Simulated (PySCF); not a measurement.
# HfSi2H6NCl3O

The system: HfSi2H6NCl3O, a molecule; neutral, singlet. The structure, one conformer, was relaxed in the gas phase by PBE0-D3(BJ)/def2-SVP. No frequency run checks that it is a minimum.

SMILES: [SiH3]N([SiH3])[O][Hf]([Cl])([Cl])[Cl]

| atom | x (Å) | y (Å) | z (Å) |
| --- | --- | --- | --- |
| Si1 | 0.773 | 0.884 | -1.543 |
| N2 | 0.303 | -0.169 | -0.159 |
| Si3 | 1.423 | -0.634 | 1.172 |
| O4 | -0.450 | -1.308 | -0.617 |
| Hf5 | -1.883 | -0.248 | 0.308 |
| Cl6 | -3.507 | 0.081 | -1.352 |
| Cl7 | -1.638 | 1.872 | 1.364 |
| Cl8 | -2.703 | -1.703 | 1.958 |
| H9 | 1.630 | 0.108 | -2.479 |
| H10 | 1.496 | 2.042 | -0.955 |
| H11 | -0.504 | 1.287 | -2.192 |
| H12 | 2.115 | 0.615 | 1.584 |
| H13 | 2.376 | -1.661 | 0.672 |
| H14 | 0.560 | -1.182 | 2.253 |

Shieldings: GIAO PBE0/pcSseg-1, def2-SVP on Hf; none for Hf. Shifts are against computed references at the same level: H TMS (σ 31.27 ppm), Si TMS (σ 352.0 ppm). Core levels by delta-SCF with SCAN, pcX-2 on the ionised atom and pcseg-1 elsewhere (x2c-SVPall past Kr), spin-free X2C (2p3/2 is the spin-free 2p value less a third of a first-order spin-orbit splitting); from the vacuum level, for chosen atoms.

(1) Give the NMR and core-level values of the distinct atoms.

(2) By CAM-B3LYP/def2-SVPD (TDDFT singlets, Tamm-Dancoff triplets, ionisation by delta-SCF), where does absorption start, and what does vertical ionisation take?

## Answers

(1) 
| atoms | bonded to | σ (ppm) | δ (ppm) | core level (eV) |
| --- | --- | --- | --- | --- |
| Si1 | 1 N + 3 H | 387.4 | -35.4 | 2p3/2 108.12 |
| N2 | 1 Hf + 1 O + 2 Si | 159.3 | - | 1s 406.51 |
| Si3 | 1 N + 3 H | 387.7 | -35.7 | 2p3/2 108.12 |
| O4 | 1 Hf + 1 N | -17.4 | - | 1s 538.46 |
| Cl6 Cl8 | 1 Hf | 535.0 | - | 2p3/2 205.47 |
| Cl7 | 1 Hf | 622.0 | - | - |
| H9 H10 H11 | 1 Si | 26.54 | 4.73 | - |
| H12 H13 H14 | 1 Si | 26.53 | 4.74 | - |

Values are those of this one static structure, with the three H of a rotating XH3 group averaged; atoms that internal rotation interchanges would show their mean in an NMR spectrum.

(2) The first singlet with intensity lies at 5.91 eV (f 0.012); what lies below it is dark. The lowest singlet lies at 5.82 eV (f 0.001), the strongest of the first 6 at 6.35 eV (f 0.013), the lowest triplet at 5.61 eV; vertical ionisation takes 10.20 eV.

Shieldings and excitations lack spin-orbit coupling, which matters at and next to atoms heavier than Zn. Atoms past Kr carry effective core potentials, except in core-level runs.

Run times: 3 timed runs behind this (inputs of 14 atoms) took 59 s to 9.9 min of wall time each, on one thread of Arm Neoverse V1. Of these: PBE0/pcSseg-1 Hf:def2-SVP NMR shielding, 59 s; TDDFT CAM-B3LYP/def2-SVPD, 9.9 min. Each time covers all that its run computed. The hosts were shared, so the times are rough.
